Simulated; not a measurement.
`FC1[SiH2]C[SiH2]1`. Charge 0, multiplicity 1. All single points use the PBE0-D4/def2-TZVP geometry.

```xyz
12

F    -1.752   -1.134   -1.496
C    -0.569   -0.583   -1.048
Si    0.268   -1.168    0.567
C     0.916    0.596    0.790
Si   -0.489    1.186   -0.331
H     0.177   -0.651   -1.855
H    -0.749   -1.506    1.595
H     1.268   -2.266    0.472
H     0.949    0.993    1.803
H     1.896    0.734    0.325
H    -1.714    1.495    0.451
H    -0.201    2.304   -1.271
```

**Question.** What is the dipole moment at PBE/def2-TZVPP? (Estimate.)

**Answer.** Computed: 1.99 D, with components (1.74, 0.77, 0.56) D in this frame, pointing from negative to positive charge.

**Question.** And with r2SCAN, B3LYP, ωB97M-V? (Estimate.)

**Answer.** Computed: r2SCAN 2.08 D, B3LYP 2.13 D, ωB97M-V 2.13 D.

**Question.** Give the Mulliken charges with PBE, ωB97M-V, B3LYP in def2-TZVPP. (An estimate is asked.)

**Answer.** The program gave:
| atom | PBE | ωB97M-V | B3LYP |
| --- | --- | --- | --- |
| F1 | -0.20 | -0.23 | -0.25 |
| C2 | 0.06 | -0.05 | 0.04 |
| Si3 | 0.20 | 0.23 | 0.29 |
| C4 | -0.32 | -0.46 | -0.39 |
| Si5 | 0.20 | 0.23 | 0.29 |
| H6 | 0.07 | 0.11 | 0.08 |
| H7 | -0.05 | -0.01 | -0.06 |
| H8 | -0.06 | -0.03 | -0.07 |
| H9 | 0.10 | 0.13 | 0.11 |
| H10 | 0.11 | 0.14 | 0.11 |
| H11 | -0.05 | -0.01 | -0.06 |
| H12 | -0.06 | -0.03 | -0.07 |

B3LYP here is the variant with VWN-RPA as its local correlation; programs differ in this.

Wall-clock times of runs on this molecule (12 atoms): PBE0-D4/def2-TZVPP single point, 2 s; wB97M-V/def2-TZVPP single point, 6 s; PBE0-D4/def2-TZVP relaxation, 13 s. They ran on 4 threads of Intel Xeon 6975P-C. The hosts were shared with other jobs. The program was a development build.
